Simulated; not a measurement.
Values are calculated unless marked as measured or tabulated.
These are the eigenvalues of the occupied orbitals of an atom or ion with whole-number occupations (Ry). Code: a radial shooting solver on a logarithmic mesh with Libxc functionals. Model: non-relativistic Kohn-Sham, SCAN, spin-polarised, spherical densities, point nucleus; meta-GGA in the generalised Kohn-Sham scheme.

| orbital | eigenvalue |
|---|---|
| 1s down | -6379.320 |
| 1s up | -6379.320 |
| 2s up | -1181.442 |
| 2s down | -1181.426 |
| 2p up | -1143.031 |
| 2p down | -1143.022 |
| 3s up | -372.8226 |
| 3s down | -372.6359 |
| 3p up | -354.5685 |
| 3p down | -354.3997 |
| 3d up | -320.7126 |
| 3d down | -320.5861 |
| 4s up | -160.7094 |
| 4s down | -160.5370 |
| 4p up | -152.3739 |
| 4p down | -152.1934 |
| 4d up | -137.3486 |
| 4d down | -137.1444 |
| 4f up | -118.3909 |

Which element is it, and in what charge state? The configuration may be excited. Open shells, if any, are filled with parallel spins first.

Answer. Z = 85, astatine, charge +38: At38+ in [Kr] 4d10 4f1. The list shows which subshells hold electrons but not how many an open one holds; the 1s level, -3189.7 hartree, gives Z - s = 79.9 by -(Z - s)^2/2, which with screening narrows Z to a few neighbours, and the depths of the outer levels then fix element, charge and occupations together.

The calculation behind this took 0.15 s (wall time) on one thread (processor not recorded).
